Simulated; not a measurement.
A set of 12 reactions (group exchange), with CCSD(T)/CBS values in kJ/mol:

```tsv
reaction	ΔE
`CO[Si](C)(N)F` + `CBC` → `CB(C)C` + `CO[SiH](N)F`	3.1
`BI` + `C=CSC` → `BC(=C)SC` + HI	49.9
`C[N](C)[SbH2]` + `[SiH3]CS` → `[SiH3][CH](S)[SbH2]` + `CNC`	-12.0
`Cc1cscn1` + `CC1CO1` → `CC1(C)CO1` + `c1cscn1`	-2.4
`CO[SiH](N)Cl` + `C[SiH2]S[SiH2]Cl` → `C[SiH](C)S[SiH2]Cl` + `N[SiH](O)Cl`	-111.7
`[CH3][GaH][GeH2][C]#N` + CH₃SH → `[CH3][GaH][CH2]S` + `N#[C][GeH3]`	44.1
`OCCCCl` + `O[SiH3]` → `OCC[SiH2]O` + `CCl`	-42.7
`[SiH3]CC[SiH2][SiH2][GaH2]` + `C#CF` → `F[SiH2]CC[SiH3]` + `C#C[SiH2][GaH2]`	-279.3
`N[CH](F)[GeH3]` + `C1O[SiH2]O1` → `[GeH3][CH]1O[SiH2]O1` + `NCF`	-4.3
`C[Si](N)(O)F` + `C/C=C\CC` → `CC[Si](N)(O)F` + `C/C=C\C`	11.0
`CCCCC(C)CC` + `C=C` → `C=CCCCC` + `CCCC`	-8.1
`CO[SiH2]OC` + `C#N` → `CO[SiH2]C#N` + CH₃OH	66.9
```

Gas-phase electronic energies from the program, PBE0-D4/def2-TZVP geometries. CBS: MP2 limit from def2 TZ/QZ plus the TZ coupled-cluster correction, frozen cores. This one scheme is used for every species. Double bonds are as drawn, so ΔE can hold a change between cis and trans. Functionals use def2-TZVPP. Elements past krypton have def2 core potentials. For Ga, Ge, I, Sb outer-core shells are correlated without core-valence functions, which leaves a few kJ/mol of doubt a bond. Scalar relativity is left out up to krypton. Each species was taken in one conformer, which may not be the lowest. Close contacts that the SMILES don't draw, and that count in the energies: S···Ga 2.67 Å in `[CH3][GaH][CH2]S`; H···Ga 2.03 Å in `[SiH3]CC[SiH2][SiH2][GaH2]`.

Task: Give the mean, mean absolute and largest difference (level minus CCSD(T)/CBS, kJ/mol) for: PBE-D4, r2SCAN-D4, PBE0-D4, ωB97M-V, B2PLYP, r2SCAN, PBE0, SCS-MP2/def2-TZVPP, CCSD/def2-TZVPP, MP2/def2-QZVPP, SCS-MP2/def2-QZVPP, HF/CBS(def2), MP2/CBS(def2), CCSD/CBS(def2). (An estimate is asked.)

Result: Computed: 
```tsv
level	mean	mean absolute	largest
PBE-D4	3.4	7.5	50.8
r2SCAN-D4	1.5	3.7	20.3
PBE0-D4	2.7	6.2	38.3
ωB97M-V	0.6	2.5	7.1
B2PLYP	0.2	3.7	-12.4
r2SCAN	1.2	3.6	16.1
PBE0	2.2	5.8	24.5
SCS-MP2/def2-TZVPP	-0.8	2.8	-17.4
CCSD/def2-TZVPP	0.7	1.8	5.9
MP2/def2-QZVPP	-1.8	2.7	-12.5
SCS-MP2/def2-QZVPP	-1.3	3.2	-22.2
HF/CBS(def2)	-0.1	12.1	-59.9
MP2/CBS(def2)	-2.1	3.1	-13.6
CCSD/CBS(def2)	-0.1	1.8	-9.1
```

The largest T1 diagnostic in the set is 0.015, for `c1cscn1` (customary mark 0.02).

CCSD(T)/CBS is a level of theory with its own doubt, and the functionals carry their triple-zeta basis error, so these figures describe this set and don't rank the functionals.

Wall times of runs on species here (2 to 26 atoms): PBE-D4/def2-TZVPP single point (48 runs), 0.35 to 15 s each on 2 to 6 threads, plus one NVIDIA H100 GPU for 7 of the runs; B97M-V/def2-TZVPP single point (36 runs), 0.85 to 17 s each on 2 to 6 threads, plus one NVIDIA H100 GPU for 2 of the runs; MP2/def2-QZVPP single point (40 runs), 3.5 to 37 s each on 2 to 6 threads, plus one NVIDIA H100 GPU for 8 of the runs; PBE0-D4/def2-TZVP vibrational analysis (34 runs), 3.6 s to 4.2 min each on 2 to 4 threads. They ran on various AMD EPYC, Arm Neoverse and Intel Xeon processors (where recorded). Some hosts and some GPUs were shared with other jobs. The program was a development build.
